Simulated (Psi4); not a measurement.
C₄H₁₃N₂Si, doublet, geometry from GFN2-xTB. Base run: HF/STO-3G (Psi4).

Here is a job for Psi4.
```
memory 2 GB

molecule {
0 2
C     1.59635121   -0.89628006    1.04901314
N     1.34955421   -0.21168926   -0.19897935
C     2.54469526   -0.06820729   -0.98585908
Si    0.04597325    0.90647050   -0.35287798
N    -1.37043076    0.07770352    0.20335648
C    -1.65611403   -1.28140315   -0.17097325
C    -2.55023071    0.81235882    0.55666985
H     0.66868391   -0.98502044    1.60735906
H     1.99021701   -1.89896573    0.85253814
H     2.32892833   -0.35968481    1.66599285
H     2.98035246   -1.05156869   -1.19008411
H     2.30290174    0.41540871   -1.92887673
H     3.30394285    0.53569674   -0.47054551
H     0.12002997    2.10106041    0.50690645
H    -2.36654545   -1.33077274   -1.00652242
H    -0.73643631   -1.77970756   -0.46388048
H    -2.09765971   -1.81662430    0.67684985
H    -3.05249999    0.32921501    1.40095832
H    -3.26414747    0.86310987   -0.27614069
H    -2.28346759    1.82635675    0.84199313
}

set {
  basis sto-3g
  reference uhf
  stability_analysis check
  scf_type pk
}

energy('scf')
print_variables()
```

The bond that is stretched is that between atoms 10 and 1. A test that says stable can miss a lower solution.

Variants of this job, named by their change:

```json
[
 {"change": "base", "ΔE vs base (kcal/mol)": "0.000", "<S^2>": "0.753"},
 {"change": "stability_analysis = follow; reference = uhf", "ΔE vs base (kcal/mol)": "0.000", "<S^2>": "0.753"},
 {"change": "bond × 1.25", "ΔE vs base (kcal/mol)": "25.97", "<S^2>": "0.753"},
 {"change": "stability_analysis = follow; reference = uhf; bond × 1.25", "ΔE vs base (kcal/mol)": "25.97", "<S^2>": "0.753"},
 {"change": "bond × 1.5", "ΔE vs base (kcal/mol)": "72.9", "<S^2>": "0.753"},
 {"change": "stability_analysis = follow; reference = uhf; bond × 1.5", "ΔE vs base (kcal/mol)": "71.2", "<S^2>": "0.973"},
 {"change": "bond × 1.8", "ΔE vs base (kcal/mol)": "128.9", "<S^2>": "0.753"},
 {"change": "stability_analysis = follow; reference = uhf; bond × 1.8", "ΔE vs base (kcal/mol)": "96.4", "<S^2>": "1.500"},
 {"change": "bond × 2.2", "ΔE vs base (kcal/mol)": "105.1", "<S^2>": "1.705"},
 {"change": "stability_analysis = follow; reference = uhf; bond × 2.2", "ΔE vs base (kcal/mol)": "105.1", "<S^2>": "1.705"},
 {"change": "bond × 3.0", "ΔE vs base (kcal/mol)": "258.6", "<S^2>": "1.656"},
 {"change": "stability_analysis = follow; reference = uhf; bond × 3.0", "ΔE vs base (kcal/mol)": "107.4", "<S^2>": "1.756"}
]
```

Psi4 reported an instability in these rows: bond × 1.5; stability_analysis = follow; reference = uhf; bond × 1.5; bond × 1.8; stability_analysis = follow; reference = uhf; bond × 1.8; bond × 3.0; stability_analysis = follow; reference = uhf; bond × 3.0 (restricted rows aren't judged here).

On stretching, the SCF can end on different states; <S^2> shows the spin contamination of each.
